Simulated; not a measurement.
Relaxation of nido-2-CB5H9 (Me for H, site b on B) (C2H11B5) with RKS PBE-D4/def2-SVP.

```sh
$ dft run in.yaml --threads 4 --pin off --events-out ev --progress --plain --max-ram 8704MiB
```

```yaml
crystal:
  periodic: [false, false, false]
  atoms:
    - {symbol: B, position_ang: [-1.300160, -0.440670, 0.625310]}
    - {symbol: B, position_ang: [0.902810, -0.078830, -1.140890]}
    - {symbol: B, position_ang: [-0.104520, 0.807210, 0.172200]}
    - {symbol: B, position_ang: [0.489000, -0.817280, 0.398260]}
    - {symbol: B, position_ang: [0.121150, -1.692420, -1.174430]}
    - {symbol: C, position_ang: [-0.948070, -1.715690, -0.108860]}
    - {symbol: C, position_ang: [0.256600, 2.143410, 0.988920]}
    - {symbol: H, position_ang: [-1.272690, -2.667200, 0.296410]}
    - {symbol: H, position_ang: [-1.983580, -0.366060, 1.575660]}
    - {symbol: H, position_ang: [1.981700, 0.164720, -1.536880]}
    - {symbol: H, position_ang: [1.333280, 2.281950, 1.068510]}
    - {symbol: H, position_ang: [-0.129780, 2.111220, 2.005650]}
    - {symbol: H, position_ang: [-0.142830, 3.050190, 0.531370]}
    - {symbol: H, position_ang: [1.202110, -1.230290, 1.231620]}
    - {symbol: H, position_ang: [0.594010, -2.632040, -1.693440]}
    - {symbol: H, position_ang: [-1.381060, 0.681580, -0.100240]}
    - {symbol: H, position_ang: [0.236160, 1.039170, -1.114360]}
    - {symbol: H, position_ang: [0.145870, -0.638970, -2.024820]}
basis:
  gaussian: {orbitals: def2-SVP}
hamiltonian: {xc: pbe, dispersion: d4}
scf: {lower_state_search: "off"}
output: {orbitals: {seedname: orbitals}}
relax: {f_tol: 0.02, max_steps: 100}
```

It took 7.5 s on 4 threads of Arm Neoverse V1 on a shared host.

Positions (Å) and forces (eV/Å) at steps 1, 2, 3, 4, 5 of 5:

```xyz
18
step=1 energy=-5622.7436 eV
B    -1.300   -0.441    0.625    0.857   -0.417   -0.544
B     0.903   -0.079   -1.141   -0.469   -0.519    1.089
B    -0.105    0.807    0.172    0.667    0.256    0.675
B     0.489   -0.817    0.398   -1.118   -0.571   -0.536
B     0.121   -1.692   -1.174   -0.210    0.544    0.786
C    -0.948   -1.716   -0.109    0.025    0.757   -0.526
C     0.257    2.143    0.989   -0.252   -0.608   -0.647
H    -1.273   -2.667    0.296   -0.050   -0.523    0.306
H    -1.984   -0.366    1.576   -0.463    0.365    0.768
H     1.982    0.165   -1.537    0.685    0.295   -0.308
H     1.333    2.282    1.069    0.695   -0.004   -0.010
H    -0.130    2.111    2.006   -0.291   -0.178    0.597
H    -0.143    3.050    0.531   -0.236    0.478   -0.316
H     1.202   -1.230    1.232    0.685   -0.104    0.624
H     0.594   -2.632   -1.693    0.560   -0.547   -0.548
H    -1.381    0.682   -0.100   -0.407    0.208   -0.378
H     0.236    1.039   -1.114   -0.341    0.446   -0.478
H     0.146   -0.639   -2.025   -0.339    0.120   -0.552
18
step=2 energy=-5622.9531 eV
B    -1.300   -0.442    0.627    0.234   -0.134   -0.075
B     0.887   -0.082   -1.108    0.002   -0.106    0.425
B    -0.098    0.794    0.187    0.334    0.221    0.185
B     0.465   -0.853    0.416   -0.580   -0.288   -0.316
B     0.126   -1.691   -1.169    0.013    0.103    0.222
C    -0.973   -1.717   -0.129    0.116    0.183   -0.027
C     0.267    2.131    0.973   -0.089   -0.234   -0.165
H    -1.274   -2.681    0.299   -0.038   -0.145    0.076
H    -1.979   -0.305    1.607   -0.102    0.118    0.185
H     1.975    0.210   -1.518    0.175    0.081   -0.095
H     1.362    2.246    1.058    0.165    0.003    0.001
H    -0.139    2.088    1.997   -0.059   -0.008    0.160
H    -0.125    3.047    0.496   -0.049    0.099   -0.074
H     1.221   -1.232    1.265    0.190    0.015    0.148
H     0.662   -2.610   -1.725    0.145   -0.092   -0.141
H    -1.385    0.680   -0.123   -0.195    0.048   -0.130
H     0.185    1.037   -1.128   -0.131    0.104   -0.161
H     0.124   -0.622   -2.025   -0.130    0.033   -0.218
18
step=3 energy=-5622.9828 eV
B    -1.302   -0.446    0.630    0.006    0.030    0.037
B     0.885   -0.082   -1.089    0.059    0.021    0.014
B    -0.097    0.792    0.190    0.034    0.069   -0.009
B     0.442   -0.871    0.417   -0.136   -0.098   -0.068
B     0.130   -1.692   -1.167    0.053    0.004   -0.009
C    -0.980   -1.725   -0.130    0.104    0.015    0.062
C     0.275    2.121    0.971   -0.012   -0.030    0.008
H    -1.277   -2.694    0.304   -0.003    0.025   -0.016
H    -1.975   -0.271    1.621    0.012   -0.024   -0.021
H     1.973    0.233   -1.509   -0.019   -0.023    0.009
H     1.375    2.221    1.061   -0.017    0.007    0.000
H    -0.141    2.090    1.999    0.016    0.012   -0.022
H    -0.105    3.040    0.479    0.012   -0.008    0.013
H     1.224   -1.217    1.271   -0.009    0.016   -0.013
H     0.700   -2.591   -1.742   -0.027    0.009    0.022
H    -1.395    0.676   -0.136   -0.036   -0.010   -0.010
H     0.152    1.028   -1.142   -0.020   -0.007    0.025
H     0.115   -0.613   -2.026   -0.018   -0.008   -0.021
18
step=4 energy=-5622.9846 eV
B    -1.302   -0.445    0.630    0.002    0.020    0.003
B     0.886   -0.081   -1.088    0.027   -0.002   -0.011
B    -0.098    0.794    0.189   -0.001    0.009   -0.007
B     0.437   -0.873    0.415   -0.039   -0.036   -0.011
B     0.133   -1.691   -1.168    0.013    0.013   -0.009
C    -0.975   -1.724   -0.128    0.019   -0.007    0.020
C     0.275    2.121    0.971    0.002    0.005    0.010
H    -1.275   -2.693    0.302    0.002    0.012   -0.004
H    -1.975   -0.276    1.622    0.008   -0.011   -0.011
H     1.976    0.229   -1.506   -0.012    0.001    0.005
H     1.376    2.220    1.058   -0.007    0.001   -0.001
H    -0.137    2.091    1.999    0.006    0.003   -0.009
H    -0.103    3.041    0.482    0.004   -0.004    0.004
H     1.220   -1.214    1.270   -0.002    0.010   -0.007
H     0.699   -2.593   -1.740   -0.011    0.006    0.012
H    -1.400    0.675   -0.138   -0.005   -0.009    0.000
H     0.148    1.028   -1.143   -0.003   -0.005    0.012
H     0.115   -0.612   -2.028   -0.002   -0.006    0.004
18
step=5 energy=-5622.9848 eV
B    -1.303   -0.444    0.629    0.000    0.011    0.000
B     0.886   -0.081   -1.088    0.000   -0.008   -0.003
B    -0.099    0.795    0.189   -0.003    0.007    0.002
B     0.434   -0.874    0.414    0.005    0.000    0.006
B     0.134   -1.690   -1.168    0.003    0.006   -0.003
C    -0.974   -1.724   -0.128    0.001   -0.005   -0.002
C     0.276    2.121    0.971   -0.002   -0.005   -0.003
H    -1.274   -2.693    0.303   -0.001    0.001   -0.002
H    -1.976   -0.279    1.620    0.000   -0.001    0.001
H     1.975    0.232   -1.504   -0.001    0.001    0.000
H     1.377    2.220    1.056    0.000   -0.002   -0.002
H    -0.133    2.091    2.001    0.000   -0.001    0.000
H    -0.102    3.042    0.484   -0.001   -0.002    0.000
H     1.218   -1.210    1.269   -0.001    0.000   -0.001
H     0.699   -2.593   -1.738    0.000   -0.001    0.000
H    -1.402    0.674   -0.140    0.001   -0.001    0.002
H     0.146    1.026   -1.142   -0.002    0.001    0.004
H     0.116   -0.613   -2.029    0.000   -0.002    0.002
```
